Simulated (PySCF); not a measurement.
Intended: H$_{3}$AlF$_{2}$S, singlet, at a GFN2-xTB geometry (such geometries of metal compounds can be far from the true shape), DF-MP2/def2-SVP (PySCF).

Here is a job for PySCF.
```python
from pyscf import gto, scf, mp

mol = gto.Mole()
mol.atom = '''
    Al    0.299229   -0.607966   -0.635772
    H    -0.212924   -2.015694   -0.686163
    F     1.738864   -0.319848    0.138334
    F    -0.227453    0.496343   -1.749853
    S    -1.039392    0.402439    1.279795
    H    -0.005410    0.283263    2.110709
    H    -0.644061    1.608518    0.867445
'''
mol.basis = 'def2-svp'
mol.charge = 0
mol.spin = 0
mol.verbose = 4
mol.build()

mf = scf.RHF(mol)
mf = mf.density_fit(auxbasis='def2-universal-jkfit')
mf.kernel()

pt = mp.MP2(mf)
pt.kernel()
pt.frozen = 12
print('E(MP2) = %.10f' % pt.e_tot)
```

The log (banner, timings and long lists left out):

```
PySCF version 2.14.0

[INPUT] verbose = 4
[INPUT] num. atoms = 7
[INPUT] num. electrons = 50
[INPUT] charge = 0
[INPUT] spin (= nelec alpha-beta = 2S) = 0
[INPUT] symmetry False subgroup None
[INPUT] Mole.unit = angstrom
[INPUT] Symbol           X                Y                Z      unit          X                Y                Z       unit  Magmom
[INPUT]  1 Al     0.299229000000  -0.607966000000  -0.635772000000 AA    0.565460858527  -1.148889233047  -1.201434957667 Bohr   0.0
[INPUT]  2 H     -0.212924000000  -2.015694000000  -0.686163000000 AA   -0.402368045347  -3.809109610929  -1.296660146810 Bohr   0.0
[INPUT]  3 F      1.738864000000  -0.319848000000   0.138334000000 AA    3.285976727866  -0.604425121490   0.261413373716 Bohr   0.0
[INPUT]  4 F     -0.227453000000   0.496343000000  -1.749853000000 AA   -0.429823876211   0.937952333845  -3.306742928249 Bohr   0.0
[INPUT]  5 S     -1.039392000000   0.402439000000   1.279795000000 AA   -1.964166216064   0.760499491844   2.418462045588 Bohr   0.0
[INPUT]  6 H     -0.005410000000   0.283263000000   2.110709000000 AA   -0.010223418334   0.535289491223   3.988661938655 Bohr   0.0
[INPUT]  7 H     -0.644061000000   1.608518000000   0.867445000000 AA   -1.217098897513   3.039658486433   1.639233478123 Bohr   0.0

nuclear repulsion = 216.890355600751
number of shells = 37
number of NR pGTOs = 141
number of NR cGTOs = 79
basis = def2-svp
ecp = {}

******** <class 'pyscf.df.df_jk.DFRHF'> ********
method = DFRHF
initial guess = minao
damping factor = 0
level_shift factor = 0
DIIS = <class 'pyscf.scf.diis.CDIIS'>
diis_start_cycle = 1
diis_space = 8
diis_damp = 0
SCF conv_tol = 1e-09
SCF conv_tol_grad = None
SCF max_cycles = 50
direct_scf = False
Set gradient conv threshold to 3.16228e-05
Initial guess from minao.
******** <class 'pyscf.df.df.DF'> ********
auxbasis = def2-universal-jkfit
init E= -839.567198920173
  HOMO = -0.344233860731046  LUMO = 0.038010248410429  gap/eV = 10.40139
cycle= 1 E= -839.751873028684  delta_E= -0.185  |g|= 0.731  |ddm|= 2.28
  HOMO = -0.449156478310844  LUMO = 0.100713994447157  gap/eV = 14.96274
cycle= 2 E= -839.836737679687  delta_E= -0.0849  |g|= 0.446  |ddm|= 0.802
  HOMO = -0.448690648271876  LUMO = 0.117150550013994  gap/eV = 15.39732
cycle= 3 E= -839.868393962992  delta_E= -0.0317  |g|= 0.0425  |ddm|= 0.283
  HOMO = -0.444452764830766  LUMO = 0.125672614322977  gap/eV = 15.51390
cycle= 4 E= -839.869360370632  delta_E= -0.000966  |g|= 0.00867  |ddm|= 0.0748
  HOMO = -0.445640881175624  LUMO = 0.124638516677067  gap/eV = 15.51809
cycle= 5 E= -839.869409002537  delta_E= -4.86e-05  |g|= 0.00204  |ddm|= 0.0163
  HOMO = -0.445836146924949  LUMO = 0.124722458753511  gap/eV = 15.52569
cycle= 6 E= -839.869412087643  delta_E= -3.09e-06  |g|= 0.000368  |ddm|= 0.00463
  HOMO = -0.445844990957445  LUMO = 0.124714985411803  gap/eV = 15.52573
cycle= 7 E= -839.86941218408  delta_E= -9.64e-08  |g|= 9.92e-05  |ddm|= 0.000939
  HOMO = -0.445842027729737  LUMO = 0.124718186798821  gap/eV = 15.52573
cycle= 8 E= -839.869412187923  delta_E= -3.84e-09  |g|= 3.89e-05  |ddm|= 0.000163
  HOMO = -0.445841317799536  LUMO = 0.124719495865816  gap/eV = 15.52575
cycle= 9 E= -839.869412188464  delta_E= -5.41e-10  |g|= 7.59e-06  |ddm|= 6.01e-05
  HOMO = -0.445841564830618  LUMO = 0.124719206076363  gap/eV = 15.52575
Extra cycle  E= -839.869412188501  delta_E= -3.73e-11  |g|= 3.45e-06  |ddm|= 1.46e-05
converged SCF energy = -839.869412188501

******** <class 'pyscf.mp.dfmp2.DFRMP2'> ********
nocc = 25, nmo = 79
E(DFRMP2) = -840.476954278791  E_corr = -0.607542090290545
E(SCS-DFRMP2) = -840.463616565202  E_corr = -0.594204376701394
E_corr(same-spin) = -0.155591690362224
E_corr(oppo-spin) = -0.451950399928322
E(MP2) = -840.4769542788
```

Problem. Why isn't this the intended calculation, and what should change?

Solution. frozen was set behind kernel(). The run ends without an error, but with the wrong result: -840.47695 Eh against -840.45305 Eh for the correct input (-15.00 kcal/mol). Signs: MP2 correlation energy -0.6075 Eh in place of -0.5836 Eh. Mend: set it ahead of kernel().
```diff
-pt = mp.MP2(mf)
+pt = mp.MP2(mf, frozen=12)
 pt.kernel()
-pt.frozen = 12
 print('E(MP2) = %.10f' % pt.e_tot)
```
